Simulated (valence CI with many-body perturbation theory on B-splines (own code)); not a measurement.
**Valence orbitals of Db LXXV**

Calculated by configuration interaction combined with many-body perturbation theory (CI+MBPT): three valence electrons over a frozen Dirac-Fock core [Ar] 3d10, radial functions for each j: 11 s, 11 p, 9 d, 7 f, 5 g, 2 h, 1 i, with the one-electron correlation potential Σ1, the two-electron term Σ2, the three-electron term Σ3, Breit, model QED; selected CI, second order for the rest (own B-spline code, finite nucleus).

No measured spectrum was set against this ion. As an estimate, large intervals hold to a few tenths of a per cent, small ones and those within an open d or f shell to about a per cent.

These are the spectroscopic orbitals of the CI (the correlating ones are not listed), shaped by the core and the other valence electrons. h is the expectation value of the core's Dirac-Fock operator, without the valence repulsion; Σ1 is computed up to l = 3 at one energy for each symmetry, that of its lowest orbital but kept below the first core excitation, so for empty shells it is not the orbital's own correlation shift; Breit and QED include the response of the core.

```tsv
Orbital	h (hartree)	Σ1 (cm⁻¹)	Breit (cm⁻¹)	QED (cm⁻¹)	⟨r⟩ (bohr)
4s1/2	-248.91	-18854	68838	50942	0.2336
5s1/2	-149.68	-6898	30860	23754	0.3893
6s1/2	-99.858	-3378	16156	12830	0.5857
7s1/2	-71.325	-1935	9637	7722	0.8217
4p1/2	-242.02	-21019	107461	10299	0.2278
5p1/2	-146.3	-7733	48737	4810	0.3865
6p1/2	-97.975	-3837	25529	2632	0.5849
7p1/2	-70.173	-2212	15339	1593	0.8231
4p3/2	-217.08	-14998	48868	11026	0.2560
5p3/2	-134.4	-6171	23034	5318	0.4223
6p3/2	-91.378	-3212	14812	2972	0.6283
7p3/2	-66.142	-1903	9058	1827	0.8743
4d3/2	-207.45	-18659	44997	-1165	0.2419
5d3/2	-129.72	-7390	21497	-452	0.4119
6d3/2	-88.764	-3802	11942	-223	0.6215
4d5/2	-202.67	-16490	29166	970	0.2489
5d5/2	-127.36	-6505	13329	572	0.4205
6d5/2	-87.423	-3348	7475	351	0.6319
4f5/2	-192.87	-17331	21616	-1561	0.2204
5f5/2	-122.93	-5766	9146	-743	0.3963
4f7/2	-191.33	-15686	10741	-486	0.2235
5f7/2	-122.09	-5266	4639	-197	0.4000
5g7/2	-119.63		1365	-228	0.3580
5g9/2	-119.25		297	32.1	0.3599
```

Among the shells of the start configuration 4s2 4p1, Σ1 is largest in size for 4p1/2, where it is 0.040 % of h.

Lowest root of each symmetry, sizes in configuration state functions:

```tsv
J	Parity	Roots	Reference	Variational	Second order	Change by selected CI (cm⁻¹)	Change by second order (cm⁻¹)
1/2	even	8	44	7504	6077	-6327	0
3/2	even	12	71	12861	8007	-4390	-1
5/2	even	13	76	16395	13214	-5167	-1
7/2	even	7	59	15038	11006	-8208	-3
9/2	even	3	41	11094	16936	-8749	-3
11/2	even	1	18	5129	7852	-5501	-3
1/2	odd	7	49	6429	5463	-6420	0
3/2	odd	11	83	11073	9829	-5690	-1
5/2	odd	11	90	13258	16772	-5731	-1
7/2	odd	7	80	12951	17825	-5760	-2
9/2	odd	2	55	8854	14103	-3376	-4
```

Cost: the calculation behind this took 94 s of wall time on one thread of Arm Neoverse V2. The host was shared, so the time is rough.
